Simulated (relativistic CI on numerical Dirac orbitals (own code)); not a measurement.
## Electric-dipole transitions in At66+

Method of calculation: Dirac-Coulomb-Breit CI, separate exchange-only KLI orbitals for each configuration, model QED (radiative potential, 1s self-energy scaled to tabulated hydrogen-like ionisation energies), unscaled Slater integrals (own radial code, finite nucleus).

Configuration list (outside the closed core [Ne]): 3s2 3p6 3d, 3s2 3p5 3d2, 3s 3p6 3d2, 3s2 3p6 4s, 3s2 3p6 4p, 3s2 3p6 4d, 3s2 3p5 3d 4s, 3s2 3p6 4f, 3s2 3p5 3d 4p, 3s2 3p5 3d 4d, 3s 3p6 3d 4s, 3s2 3p5 3d 4f, 3p6 3d2 4p, 3s 3p6 3d 4p, 3s2 3p6 5s, 3s 3p6 3d 4d, 3s2 3p6 5p, 3s 3p6 3d 4f, 3s2 3p6 5d, 3s2 3p6 5f, 3s2 3p6 5g, 3p6 3d3, 3p5 3d4, 3p5 3d3 4s, 3p6 3d2 4s, 3p5 3d2 4s2, 3p6 3d2 4d, 3p5 3d3 4d, 3p5 3d2 4s 4d. Double excitations out of closed p, d and f shells are left out; levels of such configurations are missing from the list, as are those of other unlisted configurations, and high levels can miss mixing partners. These lack a partner that the ground configuration has and come out too high: 3s2 3p5 3d 4p, 3s2 3p5 3d 4f.

```tsv
λ vac (nm)	Lower	Upper	A (s⁻¹)	log gf	S velocity/length
0.32370	3s2 3p6 3d 2D_3/2 [1]	3s2 3p5 3d 4d 2D°_3/2 [298]	2.82e+14	0.25	0.96
0.32372	3s2 3p6 3d 2D_5/2 [2]	3s2 3p5 3d 4d 2F°_7/2 [380]	2.51e+14	0.50	0.97
0.32378	3s2 3p6 3d 2D_3/2 [1]	3s2 3p5 3d 4d 2F°_5/2 [296]	3.01e+14	0.45	0.97
0.32380	3s2 3p6 3d 2D_5/2 [2]	3s2 3p5 3d 4d 2P°_3/2 [379]	3.40e+14	0.33	0.97
0.32468	3s2 3p6 3d 2D_5/2 [2]	3s2 3p5 3d 4d 2D°_5/2 [363]	1.67e+14	0.20	0.95
0.34004	3s2 3p5 3d2 4D°_3/2 [3]	3s2 3p5 3d 4f 4F_5/2 [349]	2.55e+14	0.42	0.97
0.34009	3s2 3p6 3d 2D_3/2 [1]	3s2 3p6 4f 2F°_5/2 [247]	3.37e+14	0.54	0.99
0.34011	3s2 3p5 3d2 4F°_5/2 [5]	3s2 3p5 3d 4f 2G_7/2 [354]	3.87e+14	0.73	0.98
0.34045	3s2 3p5 3d2 2G°_7/2 [6]	3s2 3p5 3d 4f 2H_9/2 [352]	5.21e+14	0.96	0.99
0.34047	3s2 3p5 3d2 4D°_1/2 [4]	3s2 3p5 3d 4f 4F_3/2 [348]	4.41e+14	0.49	0.97
0.34083	3s2 3p5 3d2 4F°_5/2 [5]	3s2 3p5 3d 4f 4F_5/2 [349]	1.76e+14	0.26	0.96
0.34089	3s2 3p5 3d2 4D°_3/2 [3]	3s2 3p5 3d 4f 2D_5/2 [343]	1.52e+14	0.20	0.99
0.34121	3s2 3p5 3d2 2G°_7/2 [6]	3s2 3p5 3d 4f 2F_7/2 [347]	1.30e+14	0.26	0.99
0.34221	3s2 3p5 3d2 2P°_3/2 [7]	3s2 3p5 3d 4f 2P_3/2 [366]	3.35e+14	0.37	0.97
0.34223	3s2 3p5 3d2 2P°_3/2 [7]	3s2 3p5 3d 4f 2D_5/2 [365]	2.92e+14	0.49	0.99
0.35220	3s2 3p6 3d 2D_5/2 [2]	3s2 3p6 4f 2F°_7/2 [249]	3.55e+14	0.72	0.99
0.35264	3s2 3p5 3d2 4G°_9/2 [9]	3s2 3p5 3d 4f 2H_11/2 [360]	2.81e+14	0.80	0.99
0.35305	3s2 3p5 3d2 4F°_7/2 [10]	3s2 3p5 3d 4f 4F_9/2 [361]	2.59e+14	0.68	0.99
0.35305	3s2 3p5 3d2 4D°_3/2 [11]	3s2 3p5 3d 4f 2F_5/2 [372]	2.20e+14	0.39	0.98
0.35319	3s2 3p5 3d2 4D°_5/2 [8]	3s2 3p5 3d 4f 4D_7/2 [350]	2.65e+14	0.60	0.98
0.35332	3s2 3p5 3d2 4P°_5/2 [12]	3s2 3p5 3d 4f 4D_7/2 [371]	2.35e+14	0.55	0.98
0.35332	3s2 3p5 3d2 2G°_7/2 [14]	3s2 3p5 3d 4f 2G_9/2 [376]	1.74e+14	0.51	0.98
0.35357	3s2 3p5 3d2 2H°_11/2 [13]	3s2 3p5 3d 4f 4I_13/2 [369]	2.58e+14	0.83	0.99
0.35409	3s2 3p5 3d2 2F°_7/2 [16]	3s2 3p5 3d 4f 4G_9/2 [382]	2.36e+14	0.65	0.98
0.35427	3s2 3p5 3d2 2G°_9/2 [18]	3s2 3p5 3d 4f 4H_11/2 [391]	2.47e+14	0.75	0.98
1.1907	3s2 3p6 3d 2D_3/2 [1]	3s2 3p5 3d2 2D°_3/2 [34]	1.74e+13	0.17	0.86
1.2039	3s2 3p6 3d 2D_5/2 [2]	3s2 3p5 3d2 2F°_7/2 [41]	9.92e+12	0.24	0.85
1.2082	3s2 3p6 3d 2D_5/2 [2]	3s2 3p5 3d2 2D°_5/2 [40]	1.13e+13	0.17	0.85
2.3998	3s2 3p6 3d 2D_5/2 [2]	3s2 3p5 3d2 2D°_5/2 [30]	2.43e+12	0.10	0.73
2.4058	3s2 3p6 3d 2D_3/2 [1]	3s2 3p5 3d2 2F°_5/2 [21]	2.15e+12	0.05	0.74
```

Terms are leading LS components. Brackets give the number of a level in order of energy, since labels repeat. The list gives strong lines, with weight on those to low levels, among the lowest 400 of 2758 levels, so that lines to higher ones, which can be the strongest, are missing. Levels whose partners in the same complex of configurations lie outside the list can be far off, and so can their lines. Rates are taken at the computed energies, electric ones in the length gauge. A velocity-to-length ratio far from 1 marks an uncertain rate.

At this charge energies of transitions that change n are usually good to better than 1 %, and those within a shell (Δn = 0) to a few per cent.

LS names give the leading component of a level, which can be under half, so a name can repeat, a term be missing and a line seem to break the LS rules.

The calculation behind this needed 4 s of wall time on one thread of Intel Xeon Platinum 8488C (Sapphire Rapids). The host was shared, so the time is rough.
